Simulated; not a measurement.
All-electron atom: Te+ in [Kr] 4d10 5s2 5p3. Calculated with a radial shooting solver on a logarithmic mesh with Libxc functionals: scalar-relativistic Kohn-Sham, exchange-only PBE, spin-polarised, spherical densities, finite nucleus; open shells are filled with parallel spins first (spin-orbit coupling, left out, can overturn this in heavy ions); Fermi nuclear charge, rms radius 4.7423 fm.

Normalised radial functions P(r) = r R(r), r in bohr:

```
   r/bohr * 5p up (the largest magnitude, 0.704, reaches the edge; | marks zero)
 0.004065                             *
 0.005422                             *
 0.007232                             *
 0.009723                             |*
  0.01297                             |*
   0.0173                             | *
  0.02307                             |  *
  0.03077                             |   *
  0.04104                             |    *
  0.05474                             |    *
  0.07301                             |    *
  0.09737                             |  *
   0.1299                            *|
   0.1732                       *     |
    0.231                     *       |
   0.3081                        *    |
    0.411                             |  *
   0.5481                             |          *
   0.7311                             |           *
   0.9829                             |*
    1.311               *             |
    1.749    *                        |
    2.332  *                          |
    3.111         *                   |
    4.149                  *          |
    5.533                         *   |
     7.38                            *|
```

5p up: eigenvalue -13.808 eV, 3 radial nodes at r = 0.122, 0.372, 0.999 bohr, <r> = 2.49 bohr, 90 % of the charge inside 3.70 bohr.

Cost: the calculation behind this needed 0.23 s of wall time on one thread of Intel Xeon Platinum 8488C. The host was shared with other jobs.
